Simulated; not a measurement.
Reactions of `C[N](C)[AlH][NH2]`.

Gas-phase electronic energies from the program, PBE0-D4/def2-TZVP geometries. CBS: MP2 limit from def2 TZ/QZ plus the TZ coupled-cluster correction, frozen cores. This one scheme is used for every species. def2 core potentials past Kr. For In, W outer-core shells are correlated without core-valence functions, which leaves a few kJ/mol of doubt a bond. Scalar relativity is left out up to krypton. Each species was taken in one conformer, which may not be the lowest. Close contacts that the SMILES don't draw, and that count in the energies: H···B 1.32 Å in `CB[BH][AlH][NH2]`.

Order these by ΔE at CCSD(T)/CBS, lowest first. (Best estimate.)
A. `C[N](C)[AlH][NH2]` + `[Cl][In]([Cl])[Cl]` → `[NH2][AlH][Cl]` + `C[N](C)[In]([Cl])[Cl]`
B. `C[N](C)[AlH][NH2]` + `O[SiH]` → `C[N](C)[AlH2]` + `N[Si]O`
C. `C[N](C)[AlH][NH2]` + `CB[SiH2][SiH2]Cl` → `[NH2][AlH][SiH2][SiH2]Cl` + `CBN(C)C`
D. `C[N](C)[AlH][NH2]` + `[O]=[W]([F])(=[S])[Cl]` → `C[N](C)[AlH][F]` + `[NH2][W](=[O])(=[S])[Cl]`
E. `C[N](C)[AlH][NH2]` + `BBC` → `CB[BH][AlH][NH2]` + dimethylamine
F. `C[N](C)[AlH][NH2]` + `[CH3][Zn][CH]=N` → `N=[CH][AlH][NH2]` + `[CH3][Zn][N](C)C`
G. `C[N](C)[AlH][NH2]` + `[SiH3]CS` → `C[N](C)[AlH][SH]` + `NC[SiH3]`

C (-24.0 kcal/mol), D (-18.9 kcal/mol), B (-7.7 kcal/mol), A (+0.3 kcal/mol), G (+2.6 kcal/mol), E (+9.1 kcal/mol), F (+13.6 kcal/mol).

Largest T1 diagnostic: 0.022, for `[O]=[W]([F])(=[S])[Cl]`.

Wall times of runs on species here: PBE0-D4/def2-TZVP vibrational analysis (18 runs), 6 s to 5.2 min each. They ran on 2 to 4 threads of various AMD EPYC, Arm Neoverse and Intel Xeon processors (where recorded), plus one NVIDIA H100 GPU for 3 of the runs. Some shared hosts and GPUs; development build.
